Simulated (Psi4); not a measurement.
# Nuclear repulsion and electron count by hand

System: HGeO (SMILES [OH+]=[Ge]), charge +1, singlet, geometry from GFN2-xTB. Level: R2SCAN/6-31G (Psi4). Sums are taken with unrounded values, so a last digit can differ.

Coordinates (Å):

```
atom        x        y         z
----  -------  -------  --------
O1    0.00000  0.00000  -1.24788
Ge2   0.00000  0.00000   0.38152
H3    0.00000  0.00000  -2.22560
```

Task: Work out the nuclear repulsion energy and the numbers of alpha and beta electrons.

Result: In atomic units each pair adds Z_i Z_j / r_ij, with r in bohr (1 bohr = 0.529177 Å).
| pair | r (Å) | r (bohr) | Z_i Z_j | term (Eh) |
|---|---|---|---|---|
| O1-Ge2 | 1.6294 | 3.0791 | 256 | 83.1407 |
| O1-H3 | 0.9777 | 1.8476 | 8 | 4.3299 |
| Ge2-H3 | 2.6071 | 4.9267 | 32 | 6.4952 |
The sum is 93.9658 Eh; Psi4 gives 93.9658 Eh. The atomic numbers add up to 41, so at charge +1 there are 40 electrons; multiplicity 1 means 0 unpaired, so 20 alpha and 20 beta.
